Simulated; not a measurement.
Species: Dy63+. Configuration: 2s1 3d2 (not the ground configuration). All-electron calculation, scalar-relativistic Kohn-Sham, LDA (Slater exchange, Perdew-Wang correlation), spin-polarised, spherical densities, finite nucleus; open shells are filled with parallel spins first (spin-orbit coupling, left out, can overturn this in heavy ions); Fermi nuclear charge, rms radius 5.2218 fm. Program: a radial shooting solver on a logarithmic mesh with Libxc functionals.

Normalised radial functions P(r) = r R(r), r in bohr:

```
   r/bohr * 2s up, o 3d up (the largest magnitude, 3.65, reaches the edge; | marks zero, & curves that meet)
  0.00189                             o      *
 0.002131                             o      *
 0.002384                             o       *
 0.002666                             o       *
 0.003006                             o        *
 0.003362                             o         *
 0.003761                             o         *
  0.00424                             o          *
 0.004743                             o           *
 0.005305                             o            *
 0.005934                             o            *
  0.00669                             o             *
 0.007483                             o             *
  0.00837                             o             *
 0.009437                             o              *
  0.01056                             o             *
  0.01181                             o             *
  0.01331                             o            *
  0.01489                             o           *
  0.01665                             |o         *
  0.01863                             |o       *
    0.021                             |o    *
  0.02349                             |o  *
  0.02628                             * o
  0.02963                          *  | o
  0.03314                      *      |  o
  0.03706                  *          |   o
  0.04179             *               |    o
  0.04674          *                  |     o
  0.05228      *                      |      o
  0.05848    *                        |        o
  0.06593  *                          |          o
  0.07375  *                          |            o
  0.08249   *                         |             o
    0.093     *                       |               o
    0.104        *                    |                 o
   0.1164           *                 |                  o
   0.1312               *             |                   o
   0.1467                  *          |                  o
   0.1641                      *      |                  o
   0.1836                        *    |                o
    0.207                          *  |             o
   0.2315                           * |           o
    0.259                            *|        o
    0.292                             *     o
   0.3266                             *   o
   0.3653                             *  o
   0.4118                             *o
   0.4606                             *o
   0.5152                             &
   0.5763                             &
   0.6498                             &
   0.7268                             &
   0.8129                             &
   0.9166                             &
    1.025                             &
```

2s up: eigenvalue -15583.1 eV, 1 radial node at r = 0.0266 bohr, <r> = 0.0838 bohr, 90 % of the charge inside 0.129 bohr. 3d up: eigenvalue -6292.1 eV, 0 radial nodes, <r> = 0.159 bohr, 90 % of the charge inside 0.240 bohr.

Timing: the calculation behind this took 0.04 s of wall time on one thread (processor not recorded).
